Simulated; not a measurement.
input.yaml

```yaml
crystal:
  periodic: [false, false, false]
  atoms:
    - { symbol: B, position_ang: [0.099983, -0.205624, -0.367341] }
    - { symbol: Br, position_ang: [2.296777, 0.537063, 2.046411] }
    - { symbol: C, position_ang: [-0.307212, 1.244294, -0.799031] }
    - { symbol: C, position_ang: [-0.830957, -1.189707, 0.420021] }
    - { symbol: H, position_ang: [2.156508, -0.098162, 0.718485] }
    - { symbol: H, position_ang: [1.115688, -0.639002, -0.792851] }
    - { symbol: H, position_ang: [-0.741966, 1.118345, -1.815743] }
    - { symbol: H, position_ang: [0.542847, 1.935001, -0.923911] }
    - { symbol: H, position_ang: [-1.084378, 1.718493, -0.176113] }
    - { symbol: H, position_ang: [-1.624722, -0.710782, 1.017306] }
    - { symbol: H, position_ang: [-0.287449, -1.919728, 1.042103] }
    - { symbol: H, position_ang: [-1.335119, -1.79009, -0.369336] }
basis:
  gaussian: { orbitals: def2-SVP }
hamiltonian:
  xc: b3lyp
relax:
  f_tol: 0.03
  max_steps: 50
output:
  orbitals: {}
```

Command:

```bash
$ dft run input.yaml --threads 2 --pin off --max-ram 3072MiB --backend cpu --events-out ev --progress --plain --runs-dir out
```

Hardware: 2 threads of Arm Neoverse V2, on a shared host.

Roughly how long does this run take, and how much memory?

55 s, with a peak of 0.27 GiB, for 19 ionic steps.
